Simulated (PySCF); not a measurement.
Lu(amd)3: one run

Lu(amd)3 (singlet in the valence; each metal's 4f electrons, 14 of them, lie in its core potential, out of spins and levels). PySCF 2.14.0, RKS r2SCAN, Lu lcecp-1-SVP with ECP60, N def2-SVP, C def2-SVP, H def2-SVP; non-relativistic Hamiltonian with scalar-relativistic core potentials where named; density fitting; no spin-orbit coupling. Purpose: all atoms moved at random, sigma 0.15 A.

```python
mol = gto.M(atom='''
Lu     0.00327     0.11873    -0.33147
N      2.10558     0.51569     1.20992
N      2.02746    -0.52859    -0.91252
C      2.64964     0.09173    -0.32940
H      3.99768     0.15761    -0.15675
H      2.42069     0.73576     1.77516
H      2.82759    -0.93351    -1.57630
N     -1.60492     1.52600     0.93922
N     -0.40146     2.05413    -0.94744
C     -1.36995     2.08988     0.02145
H     -2.00284     3.19959     0.29237
H     -2.11207     1.86550     1.69618
H     -0.60935     2.73186    -1.95450
N     -0.67277    -2.08186     0.99804
N     -1.22063    -1.74876    -1.07370
C     -1.29235    -2.50331     0.25993
H     -2.16372    -3.43147    -0.04795
H     -0.52116    -2.59641     1.78484
H     -2.06069    -1.26257    -1.64708''',
    basis={'Lu': 'lcecp-1-SVP', 'N': 'def2-SVP', 'C': 'def2-SVP', 'H': 'def2-SVP'},
    ecp={'Lu': 'lcecp-1-SVP'},
    charge=0, spin=0)
mf = dft.RKS(mol, xc='R2SCAN')
mf.grids.atom_grid = (50, 194)  # f atoms: unpruned, at least (60, 302)
mf = mf.density_fit()  # fitting sets: Lu AutoAux, N def2-universal-JKFIT, C def2-universal-JKFIT, H def2-universal-JKFIT
mf.conv_tol = 1e-08; mf.max_cycle = 55
mf.kernel(dm0)  # dm0: converged density of the relaxed state
mf.nuc_grad_method().kernel()
```

Run from Python with OMP_NUM_THREADS=4; the lines above give its settings. Where DIIS fails, smearing, a level shift and second-order steps follow.
It took 17 s on 4 threads of AMD EPYC 9R45 96-Core Processor (Zen 5) (shared host), from an already converged density.

Q: Where do the frontier levels lie, over both spins?

A: HOMO -3.92 eV, LUMO -0.87 eV. The 4f levels lie in the core potential and are missing.

Q: What are the Mulliken charges and spins?

A: 
| atom | charge (e) | spin (e) |
| --- | --- | --- |
| Lu1 | 0.695 | 0.000 |
| N2 | -0.309 | 0.000 |
| N3 | -0.124 | 0.000 |
| C4 | -0.032 | 0.000 |
| H5 | 0.046 | 0.000 |
| H6 | -0.100 | 0.000 |
| H7 | 0.225 | 0.000 |
| N8 | -0.146 | 0.000 |
| N9 | -0.461 | 0.000 |
| C10 | 0.161 | 0.000 |
| H11 | -0.063 | 0.000 |
| H12 | 0.153 | 0.000 |
| H13 | 0.224 | 0.000 |
| N14 | -0.016 | 0.000 |
| N15 | -0.616 | 0.000 |
| C16 | 0.046 | 0.000 |
| H17 | 0.048 | 0.000 |
| H18 | 0.119 | 0.000 |
| H19 | 0.150 | 0.000 |

Q: What forces act on the atoms (eV/Å)?

A: 
```
Lu    0.16  -3.59   3.08
N   -25.89 -18.35 -47.43
N   -13.11 -19.05 -21.45
C    21.54  19.69  27.94
H    -3.41   0.04  -1.49
H    24.66  16.96  40.18
H    -3.37   0.04   0.25
N    -1.14 -15.23  15.09
N    -1.75   2.82  -4.79
C     1.04  18.04 -14.42
H     1.33  -0.74  -2.71
H    -1.14   0.31   1.20
H     0.53  -2.55   4.48
N    17.53  11.56  20.58
N    -0.83   2.33  -0.28
C   -21.05 -10.04 -27.84
H     2.53   1.68   2.10
H     0.93  -1.51   3.64
H     1.45  -2.41   1.87
```
Forces carry noise of the integration grid, about 0.01 to 0.03 eV/Å.

Q: How does its energy compare with the relaxed singlet of charge +0 in vacuum?

A: It lies 23.257 eV higher.

An lcecp potential fixes the number of 4f electrons, so in runs with it no electron can move into or out of that shell.
